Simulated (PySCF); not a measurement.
Two species compared at the same levels of theory.

First species: C3H13NO2Si3.
Numbering: `[CH2:1]=[C:2]([O:3][SiH3:4])[Si@@H:5]([OH:6])[SiH2:7][NH:8][CH3:9]` (hydrogens: H10, H11 on C1; H12, H13, H14 on Si4; H15 on Si5; H16 on O6; H17, H18 on Si7; H19 on N8; H20, H21, H22 on C9)

Cartesian coordinates in Å at the GFN2-xTB level; atoms count from 1:
```
atom  x, y, z in Å
C1    -0.6277    1.0225   -2.7446
C2    -0.8540    0.6780   -1.4869
O3    -1.0280   -0.6223   -1.0950
Si4   -1.0099   -2.0483   -1.8691
Si5   -0.9256    1.8063    0.0479
O6    -2.3999    1.6601    0.7314
Si7    0.7721    1.2555    1.4959
N8     1.0981   -0.4221    1.3160
C9     2.1664   -1.1081    1.9977
H10   -0.5769    0.2988   -3.5437
H11   -0.4956    2.0563   -3.0028
H12    0.3009   -2.2967   -2.4775
H13   -1.2675   -2.9216   -0.7315
H14   -2.0436   -2.1287   -2.9012
H15   -1.0032    3.1925   -0.4050
H16   -2.7252    0.8142    1.0286
H17    1.9640    2.1067    1.2783
H18    0.4641    1.4202    2.9299
H19    0.8408   -0.8849    0.4576
H20    2.3232   -0.6353    2.9645
H21    1.9064   -2.1563    2.1592
H22    3.1107   -1.0674    1.4429
```

Second species: C₅H₁₂ClNSi₂.
Geometry (GFN2-xTB, Å), atoms numbered from 1 in this order:
```xyz
21
C5H12ClNSi2 angstrom
N     -5.3261    1.2379    0.3300
C     -4.4510    0.5458    0.0830
C     -3.3237   -0.3068   -0.2036
C     -2.0040    0.3952    0.0928
Cl    -1.8267    1.8043   -1.0099
Si    -0.4758   -0.7281   -0.1948
C      1.0985    0.2511    0.1925
C      2.3544   -0.6152    0.0938
Si     3.9517    0.3680    0.4242
H     -3.3990   -1.2034    0.4186
H     -3.3653   -0.6080   -1.2532
H     -2.0345    0.8162    1.0993
H     -0.6316   -1.8858    0.6993
H     -0.5244   -1.1688   -1.5914
H      1.1871    1.0926   -0.4972
H      1.0395    0.6817    1.1947
H      2.2735   -1.4431    0.7999
H      2.3992   -1.0698   -0.8970
H      4.0969    1.4018   -0.6022
H      3.8579    0.9965    1.7439
H      5.0944   -0.5452    0.3861
```

Levels: PBE0/pcSseg-1 for HOMO energy, LUMO energy and HOMO–LUMO gap. Geometries: GFN2-xTB. Each structure is a single optimised conformer of the isolated species, non-relativistic unless stated; the electronic structure was computed with PySCF and density fitting.

Dipoles, sizes and rotational constants follow the conformer. The torsions of the flexible species, by atom-mapped SMILES:
- `[N:1]#[C:2][CH2:3][C@H:4]([Cl:5])[SiH2:6][CH2:7][CH2:8][SiH3:9]`: C2–C3–C4–Cl5 -64°, C3–C4–Si6–C7 180°, C4–Si6–C7–C8 175°, Si6–C7–C8–Si9 178°

The conformers of `C=C(O[SiH3])[Si@@H](O)[SiH2]NC` aren't listed.

Values for the first species:

```
HOMO energy   : -6.54 eV
LUMO energy   : -0.57 eV
HOMO–LUMO gap : 5.97 eV
```

(1) Estimate the same properties for the second species, and the change in each.

## Answers

(1) 
```csv
property,first,second,second less first
HOMO energy,-6.54 eV,-8.21 eV,-1.67 eV
LUMO energy,-0.57 eV,-0.19 eV,+0.38 eV
HOMO–LUMO gap,5.97 eV,8.02 eV,+2.05 eV
```

Of two timed runs behind this (PBE0/pcSseg-1 NMR shielding; inputs of 21 to 22 atoms), the shorter took 55 s of wall time and the longer 99 s, on one thread of Arm Neoverse N1 or Arm Neoverse V2. The hosts were shared with other jobs, which can slow a run.
